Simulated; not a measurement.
Input for the program: R-CCSD(T)/cc-pV(T+d)Z on AlH6N (SMILES N.[AlH3]), atoms moved off the minimum. Files ending in .json are basis or fitting sets from the Basis Set Exchange.

Input:
```yaml
crystal:
  periodic: [false, false, false]
  atoms:
    - {symbol: Al, position_ang: [-0.69083585, -0.10999277, 0.50090755]}
    - {symbol: H, position_ang: [0.07929249, -0.82241658, 1.67779395]}
    - {symbol: H, position_ang: [-1.06622057, 1.43905036, 0.65731765]}
    - {symbol: H, position_ang: [-1.53100885, -1.01104567, -0.53460497]}
    - {symbol: N, position_ang: [1.02116834, 0.14582647, -0.82577246]}
    - {symbol: H, position_ang: [0.71870204, 0.58072825, -1.60504532]}
    - {symbol: H, position_ang: [1.33546379, -0.79722567, -0.99963108]}
    - {symbol: H, position_ang: [1.70277836, 0.73644044, -0.27364041]}
basis:
  gaussian:
    orbitals: cc-pV_T+d_Z.json
magnetization: {spin_polarized: false}
correlation: {method: ccsd_t, electrons: outside_noble_gas}
scf: {lower_state_search: off}
output: {forces: true}
```

It printed:

```
WARN dft: RAYON_NUM_THREADS=1 ignored (pool sized by the plan → 1); use --threads N
Functional definition: HF
these checks for a lower state are left out or cut short: starts, cluster_reference, orbital_swaps, neighbouring_geometries, increment
integrals: 0.37 GiB planned
860 factors; integrals over basis functions are off by at most 1.1e-3 eV
mean field: 0.28 GiB planned
mean field evaluation 1: about -8158.8934 eV, gradient 2.7e1 eV
mean field evaluation 2: about -8158.8986 eV, gradient 2.7e1 eV
mean field evaluation 4: about -8160.6041 eV, gradient 2.5e0 eV
mean field evaluation 8: about -8160.6271 eV, gradient 7.0e-2 eV
mean field -8160.62711749 eV, -299.8975150961 hartree, gradient 6.5e-6 eV, S^2 0.000000; 0 other end points of the search recorded, 0 dependent functions left out
6 core orbitals not correlated
reference -8160.62711749 eV, -299.8975150961 hartree; 7, 7 occupied and 140, 140 virtual orbitals, 860 factors
densities: 1.65 GiB planned
second order -9.10936900 eV of doubles, -0.00000000 eV of singles
coupled cluster: 0.95 GiB planned
cycle   1  -9.72784376 eV  change   -6.2e-1 eV  update   6.3e-2
cycle   2  -10.03606681 eV  change   -3.1e-1 eV  update   2.0e-2
cycle   3  -10.05524086 eV  change   -1.9e-2 eV  update   5.7e-3
cycle   4  -10.05434290 eV  change    9.0e-4 eV  update   1.8e-3
cycle   5  -10.05461844 eV  change   -2.8e-4 eV  update   5.4e-4
cycle   6  -10.05450349 eV  change    1.1e-4 eV  update   1.6e-4
cycle   7  -10.05446103 eV  change    4.2e-5 eV  update   4.3e-5
cycle   8  -10.05446570 eV  change   -4.7e-6 eV  update   1.4e-5
cycle   9  -10.05446250 eV  change    3.2e-6 eV  update   3.6e-6
perturbative correction -0.27505378 eV, -0.0101080399 hartree
the calculation of the forces begins
Total energy: -8170.95663377 eV, -300.2771178177 hartree
Atom 0 at    -0.690836    -0.109993     0.500908 Å, force     0.363893     0.197764    -0.796190 eV/Å
Atom 1 at     0.079292    -0.822417     1.677794 Å, force     0.045294    -0.129072     0.238138 eV/Å
Atom 2 at    -1.066221     1.439050     0.657318 Å, force    -0.065511    -0.081858     0.052264 eV/Å
Atom 3 at    -1.531009    -1.011046    -0.534605 Å, force    -0.041816     0.061017     0.188390 eV/Å
Atom 4 at     1.021168     0.145826    -0.825772 Å, force     1.077460    -0.773440     4.952262 eV/Å
Atom 5 at     0.718702     0.580728    -1.605045 Å, force    -0.926601     1.762529    -3.267375 eV/Å
Atom 6 at     1.335464    -0.797226    -0.999631 Å, force     0.428061     0.158992    -0.117393 eV/Å
Atom 7 at     1.702778     0.736440    -0.273640 Å, force    -0.880780    -1.195933    -1.250097 eV/Å
Dipole moment:     0.772061     0.110641    -0.547353 e Å
Checks for a lower state left out: starts, cluster_reference, orbital_swaps, neighbouring_geometries, increment
```

The calculation finished and met its thresholds.

Cost: roughly 90 core-seconds.
